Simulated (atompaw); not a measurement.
## phosphorus: PAW (atompaw) pseudisation with LDA (PW92), scalar-relativistic reference atom.

atompaw 4.2.0.5 input, output lines left out:

```
P 15
LDA-PW scalarrelativistic loggrid 1500 logderivrange -3 5 201
3 3 0 0 0 0
3 1 3
0 0 0
c
c
v
c
v
1
2.00 1.70 1.90 1.30
y
-0.3
n
y
4.1
n
modrrkj vanderbiltortho sinc
2 0 troulliermartins
2.00
1.75
2.00
2.00
```

All-electron outer shells of the reference configuration (LDA (PW92), scalar-relativistic, ld1.x):

| shell | level (eV) | outermost node (bohr) | outermost maximum (bohr) |
| --- | --- | --- | --- |
| 2s | -173.15 | 0.14 | 0.42 |
| 2p | -124.52 | – | 0.35 |
| 3s | -14.02 | 0.66 | 1.56 |
| 3p | -5.60 | 0.64 | 1.83 |

Question: Does this generation succeed?

Answer: No. atompaw 4.2.0.5 stopped with "atompaw: The overlap operator has at least one negative eigenvalue!": the overlap operator built from these waves and projectors is not positive definite.

Cost: the atompaw run behind this lasted 2.2 s of wall time on one thread (processor not recorded).
